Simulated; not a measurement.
Reactions of CH4Cl2OSeSi (`CO[Si](Cl)(Cl)[SeH]`).

Program: an electronic-structure code. Geometries: PBE0-D4/def2-TZVP. ΔE: electronic, gas phase. CCSD(T)/CBS is the MP2 limit (def2-TZVPP, def2-QZVPP) plus CCSD(T) − MP2 in def2-TZVPP, frozen cores. This one scheme is used for every species. DFT in def2-TZVPP. For Se outer-core shells are correlated without core-valence functions, which leaves a few kJ/mol of doubt a bond. Scalar relativity is left out up to krypton. Each species was taken in one conformer, which may not be the lowest.

| reaction | r2SCAN-D4 (eV) | PBE-D4 (eV) |
| --- | --- | --- |
| `CO[Si](Cl)(Cl)[SeH]` + `[NH]1[AlH][SiH2]1` → `[SeH][SiH]1[NH][AlH]1` + `CO[SiH](Cl)Cl` | -0.24 | -0.23 |
| `CO[Si](Cl)(Cl)[SeH]` + PH₃ → `P[SeH]` + `CO[SiH](Cl)Cl` | 0.42 | 0.41 |
| `CO[Si](Cl)(Cl)[SeH]` + `C=CC=[Se]` → `C=CC(=[Se])[SeH]` + `CO[SiH](Cl)Cl` | 0.68 | 0.65 |
| `CO[Si](Cl)(Cl)[SeH]` + H₂S → `CO[Si](S)(Cl)Cl` + H₂Se | -0.01 | 0.01 |
| `CO[Si](Cl)(Cl)[SeH]` + `N=C[SiH3]` → `N=C[SiH2][SeH]` + `CO[SiH](Cl)Cl` | -0.11 | -0.09 |
| `CO[Si](Cl)(Cl)[SeH]` + `OPO` → `OP(O)[SeH]` + `CO[SiH](Cl)Cl` | 0.18 | 0.19 |
| `CO[Si](Cl)(Cl)[SeH]` + `N=C=C[SiH3]` → `N=C=C([SiH3])[SeH]` + `CO[SiH](Cl)Cl` | 1.05 | 1.01 |

Q: Give the CCSD(T)/CBS values in the same order. (Best estimate.)

A: the program gave: -0.23, 0.43, 0.78, 0.03, -0.11, 0.31, 1.02 eV.

Largest T1 diagnostic: 0.018, for `C=CC=[Se]`.

Wall-clock times of runs on species here (3 to 10 atoms): PBE-D4/def2-TZVPP single point (17 runs), 0.2 to 5.5 s each on 2 to 4 threads, plus one NVIDIA H100 GPU for 2 of the runs; PBE0-D4/def2-TZVP vibrational analysis (14 runs), 2.9 s to 3.8 min each on 2 to 4 threads. They ran on various AMD EPYC, Arm Neoverse and Intel Xeon processors (where recorded). Some hosts and some GPUs were shared, so the times are rough. The program was a development build.
